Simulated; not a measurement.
`[NH2][ZnH]` + `[Br][SnH]([Br])[Br]` → `[NH2][Zn][Br]` + `[Br][SnH2][Br]`  (redistribution)

Computed with an electronic-structure code on PBE0-D4/def2-TZVP structures; ΔE is electronic, products minus reactants. CCSD(T)/CBS adds triple-zeta CCSD(T) − MP2 to the extrapolated MP2 energy (def2 sets, frozen cores). Functionals use def2-TZVPP. B3LYP here is the variant with VWN-RPA as its local correlation; programs differ in this. HSE06 is defined as in plane-wave codes. Elements past krypton have def2 core potentials. For Br, Sn outer-core shells are correlated without core-valence functions, which leaves a few kJ/mol of doubt a bond. Scalar relativity is left out up to krypton. One conformer a species, not always the lowest.

**Question.** Is it downhill or uphill in electronic energy at CCSD(T)/CBS, and by how much? (An estimate is asked.)

**Answer.** The calculation gave: Downhill: ΔE = -11.5 kcal/mol.

**Question.** What do these levels give: PBE-D4, BHLYP-D4, B3LYP, HSE06, CAM-B3LYP, LC-ωPBE, RPA@PBE/def2-TZVPP, CCSD(T)/def2-SVP, HF/def2-TZVPP, MP2/def2-TZVPP, CCSD(T)/def2-TZVPP, HF/def2-QZVPP? (An estimate is asked.)

**Answer.** Computed: PBE-D4 -8.5, BHLYP-D4 -11.4, B3LYP -11.0, HSE06 -11.7, CAM-B3LYP -11.7, LC-ωPBE -12.2, RPA@PBE/def2-TZVPP -10.7, CCSD(T)/def2-SVP -13.7, HF/def2-TZVPP -16.8, MP2/def2-TZVPP -10.5, CCSD(T)/def2-TZVPP -11.8, HF/def2-QZVPP -17.0 kcal/mol.

**Question.** What do rigid-rotor, harmonic-oscillator terms from PBE0-D4/def2-TZVP frequencies (298.15 K, 1 bar) make of the CCSD(T)/CBS value? (Best estimate.)

**Answer.** The calculation gave: ΔZPE = +0.6 kcal/mol, ΔH = -11.2 kcal/mol, ΔS = 5 J/(mol·K), ΔG = -11.5 kcal/mol.

Largest T1 diagnostic among the species: 0.016.

From r2SCAN to r2SCAN0 (25 % exact exchange), in def2-TZVPP and without D4, ΔE moves by −1.8 kcal/mol. Leaving LDA and LC-ωPBE aside and taking each functional with its dispersion term where it has one, the values, not all of them listed here, spread over 4.9 kcal/mol, from PBE-QIDH to BLYP-D4. In def2-TZVPP, CCSD(T) changes the Hartree–Fock value by +5.0 kcal/mol (the triples alone add +0.9 kcal/mol) and MP2 by +6.3 kcal/mol.

Wall-clock times of runs on species here (5 atoms): BLYP-D4/def2-TZVPP single point (4 runs), 1 to 11 s each on 2 to 4 threads; PBE0-D4/def2-TZVPP single point (4 runs), 1.3 to 14 s each on 2 to 4 threads; LC-wPBE/def2-TZVPP single point (4 runs), 2 to 14 s each on 2 to 4 threads; PBE0-D4/def2-TZVP relaxation (4 runs), 9 s to 1.7 min each on 2 to 4 threads; MP2/def2-QZVPP single point (2 runs), 15 to 52 s each on 4 threads; CCSD(T)/def2-TZVPP single point (2 runs), 15 s to 6 min each on 4 threads. They ran on Arm Neoverse V1 or Intel Xeon at 2.5 GHz (where recorded). Some hosts were shared, and the program was a development build.
